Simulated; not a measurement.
Isolated molecules relaxed with PBE0-D4/def2-TZVP; ΔE leaves out vibrations. CCSD(T)/CBS is the MP2 limit (def2-TZVPP, def2-QZVPP) plus CCSD(T) − MP2 in def2-TZVPP, frozen cores. Functionals use def2-TZVPP. B3LYP here is the variant with VWN-RPA as its local correlation; programs differ in this. For Se outer-core shells are correlated without core-valence functions, which leaves a few kJ/mol of doubt a bond. Scalar relativity is left out up to krypton. One conformer a species, not always the lowest.

Consider the cleavage of the B–B bond: `BBC=C` + `CC(O)[SeH]` → `B[Se]C(C)O` + `BC=C`.

Q: Is it downhill or uphill in electronic energy at CCSD(T)/CBS, and by how much? (An estimate is asked.)

A: Computed: Downhill: ΔE = -123.1 kJ/mol.

Q: What do these levels give: PBE-D4, B2PLYP, PBE, r2SCAN, PBE0, B3LYP, HF/def2-TZVPP, CCSD/def2-TZVPP, CCSD(T)/def2-TZVPP, HF/def2-QZVPP, MP2/def2-QZVPP, CCSD/CBS(def2)? (Best estimate.)

A: The calculation gave: PBE-D4 -119.2, B2PLYP -122.0, PBE -117.7, r2SCAN -120.2, PBE0 -116.5, B3LYP -115.3, HF/def2-TZVPP -110.2, CCSD/def2-TZVPP -118.6, CCSD(T)/def2-TZVPP -123.4, HF/def2-QZVPP -108.9, MP2/def2-QZVPP -131.6, CCSD/CBS(def2) -118.3 kJ/mol.

Largest T1 diagnostic among the species: 0.013.

In def2-TZVPP, CCSD(T) changes the Hartree–Fock value by −13.2 kJ/mol (the triples alone add −4.9 kJ/mol) and MP2 changes it by −22.0 kJ/mol.

Wall-clock times of runs on species here (8 to 12 atoms): PBE-D4/def2-TZVPP single point (4 runs), 1.9 to 3.1 s each on 2 to 4 threads; PBE0-D4/def2-TZVP vibrational analysis (2 runs), 58 s to 1.9 min each on 2 threads. They ran on Arm Neoverse V1 or Arm Neoverse V2 (where recorded). Some hosts were shared, and the program was a development build.
